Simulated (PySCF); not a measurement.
**Finite-field polarisability of S⁻ (sulfur, charge -1)**

[Ne] 3s2 3p5, 2P determinant. All numbers are calculated (PySCF 2.14, the spin-free X2C one-electron Hamiltonian (Gaussian nucleus), in x2c-QZVPPall with one added diffuse shell each of s, p, d, f type (10s7p5d3f1g, 86 functions)). Frozen: [Ne]. Energy changes in a uniform field (μhartree):

```csv
axis,F (au),HF,MP2,CCSD,CCSD(T)
x,0.0024,-99.462,-109.077,-107.464,-110.399
x,0.0048,-398.021,-436.560,-430.123,-441.895
y,0.0021,-104.397,-116.290,-113.221,-117.493
y,0.0042,-417.989,-465.646,-453.388,-470.522
```

By symmetry the remaining axis equals y.

(1) Derive α along x at CCSD(T) from the two fields.

(2) And the mean polarisability at each level?

The polarisability of an anion needs two sets of diffuse s and p functions; this basis lacks them, so these values show the method and not the converged property.

Results:

(1) With ΔE = −αF²/2 − γF⁴/24, α = −(16 ΔE(F) − ΔE(2F))/(6F²) = 38.32 bohr³.

(2) The components xx, yy, zz at CCSD(T) are 38.32, 53.26, 53.26, the third axis being equal by symmetry to one of the two computed. Means: HF 43.06, MP2 47.77, CCSD 46.65, CCSD(T) 48.28 bohr³.
